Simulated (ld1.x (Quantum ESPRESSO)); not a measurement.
**Logarithmic derivatives: zinc (Zn), TM**

ld1.x (Quantum ESPRESSO) 7.5 input, shortened:

```
&input
   title='Zn', zed=30., rel=2, dft='PBE', iswitch=3,
   config='[Ar] 3d10 4s1 4p1', rel_dist='average'
 /
 &inputp
   pseudotype=2, tm=.true., lloc=-1, rcloc=1.05,
   nlcc=.true., new_core_ps=.true.
 /
3
4S  1  0   1.00   0.00  2.05  2.05  0.0
3P  2  1   6.00   0.00  0.65  0.65  0.0
3D  3  2  10.00   0.00  1.40  1.40  0.0
 &test
   configts(1)='3p6 3d10 4s1 4p1'
 /
```

Open shells are filled in proportion to 2j + 1 (rel_dist='average').

Occupied shells without a wave of their own: 4p. They enter only through the test configuration that unscreens the potential, and ld1.x also counts them in the model core charge.

The phase is arctan(r·u′/u) with u = r·R(r), unwrapped; energies in Ry, scanned from -8 to 5 Ry. A pole is an energy at which the radial function vanishes at the test radius. The pseudo phase is shifted by a multiple of π to meet the all-electron one at the reference energy, and phase errors are pseudo minus all-electron; the curves can meet again beyond the range given. Levels narrower than the energy grid can be missing from the lists of poles. n/a: not evaluated, since a narrow level or a reset projector energy made the automatic matching unsafe.

```tsv
channel	radius (bohr)	reference energy (Ry)	poles, all-electron	poles, pseudo	unbroken range about the reference energy with phases within 0.05 rad	phase error 1 Ry above the reference energy (rad)
s	2.24	-0.54	1.94	1.87	n/a	n/a
p1/2	2.24	-6.45	-6.42, 3.18	-6.42, 3.20	the whole range	+0.000
p3/2	2.24	-6.22	3.27	3.28	n/a	n/a
d3/2	2.24	-0.92	-0.79	-0.79	below 1.6	+0.003
d5/2	2.24	-0.90	-0.76	-0.76	below 1.6	+0.003
```

Note: ghost state, extra bound levels that the all-electron valence spectrum of the same l lacks: s at -94.5 eV. A true bound ghost makes a file unfit for plane-wave use. ld1.x takes every shell without a wave as core, so the model core holds the 4p electrons as well and exchange and correlation see them twice. This cancels in the reference configuration, but the file is broken for other ones, and its errors say nothing about a proper core correction.

Phases in the d3/2 channel:

```tsv
E (Ry)	all-electron	pseudo
-8.00	1.415	1.415
-7.52	1.410	1.410
-7.04	1.405	1.405
-6.56	1.399	1.399
-6.08	1.393	1.393
-5.60	1.386	1.386
-5.12	1.378	1.378
-4.64	1.368	1.368
-4.16	1.357	1.357
-3.68	1.344	1.344
-3.20	1.327	1.327
-2.72	1.306	1.306
-2.24	1.275	1.276
-1.76	1.222	1.223
-1.28	1.051	1.052
-0.80	-1.557	-1.557
-0.32	-1.827	-1.825
0.16	-1.927	-1.924
0.64	-2.037	-2.030
1.12	-2.211	-2.193
1.60	-2.555	-2.506
2.08	-3.244	-3.137
2.56	-3.939	-3.850
3.04	-4.286	-4.233
3.52	-4.456	-4.420
4.00	-4.555	-4.527
4.48	-4.620	-4.596
4.96	-4.669	-4.646
```

Time and hardware: the calculation behind this needed 1.9 s (wall time) on one thread (processor not recorded).
